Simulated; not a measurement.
Q: Cm28+, 68 electrons, occupied as [Xe] 4f14 (the NIST ground configuration). All-electron calculation, scalar-relativistic Kohn-Sham, exchange-only LDA, spin-polarised, spherical densities, point nucleus. Program: a radial shooting solver on a logarithmic mesh with Libxc functionals. Some entries of the table are withheld. Estimate them.

orbital,occ.,eigenvalue (eV),<r^2> (bohr^2)
1s,2,(1),(2)
2s,2,-25267.79,0.003433
2p,6,-20784.80,0.003149
3s,2,-7024.048,0.02198
3p,6,-5792.722,0.02400
3d,10,-4802.041,(3)
4s,2,-2369.193,0.09961
4p,6,-1964.896,0.1172
4d,10,-1586.165,0.1257
4f,14,-1195.574,0.1184
5s,2,(4),0.3748
5p,6,-909.5465,0.4499

A: 
(1) 1s eigenvalue (eV): -129656.3
(2) 1s <r^2> (bohr^2): 0.0002311
(3) 3d <r^2> (bohr^2): 0.02003
(4) 5s eigenvalue (eV): -1052.466

Run time: the run behind this needed 0.35 s of wall time on one thread (processor not recorded).
